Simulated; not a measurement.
Exchange energies: the exact (Fock) value of the Kohn-Sham orbitals and density-functional approximations, in hartree. Species: Al+ [Ne] 3s2; Lr+ [Rn] 5f14 7s2; Gd3+ [Xe] 4f7; Rf4+ [Rn] 5f14; Te+ [Kr] 4d10 5s2 5p3. Calculated with a radial shooting solver on a logarithmic mesh with Libxc functionals: non-relativistic Kohn-Sham, exchange-only B88, spin-polarised, spherical densities, point nucleus. Every spin shell is full or empty, so the densities are truly spherical. Functionals are evaluated on that one density, not self-consistently.

functional       Al+       Lr+      Gd3+      Rf4+       Te+
exact       -17.8472  -519.565  -235.744  -527.083  -168.555
LDA          -16.347   -502.15   -225.81   -509.39   -160.48
B88          -17.870   -520.01   -236.11   -527.44   -168.58
PBE          -17.774   -518.03   -235.08   -525.42   -167.82
revPBE       -17.860   -518.38   -235.35   -525.79   -168.05
RPBE         -17.890   -518.53   -235.44   -525.93   -168.14
PW86         -17.983   -517.30   -235.29   -524.66   -168.19
B86b         -17.892   -519.63   -235.99   -527.04   -168.52
G96          -17.876   -522.21   -236.97   -529.69   -169.13
TPSS         -17.917   -517.20   -235.12   -524.59   -168.03
r2SCAN       -17.863   -518.44   -235.58   -525.89   -168.36
MS2          -17.899   -516.19   -234.46   -523.56   -167.54
MVS          -17.815   -519.80   -236.06   -527.30   -168.66

Timing: 5 timed runs behind this took 0.13 to 0.4 s of wall time each (median 0.29 s), on one thread (processor not recorded).
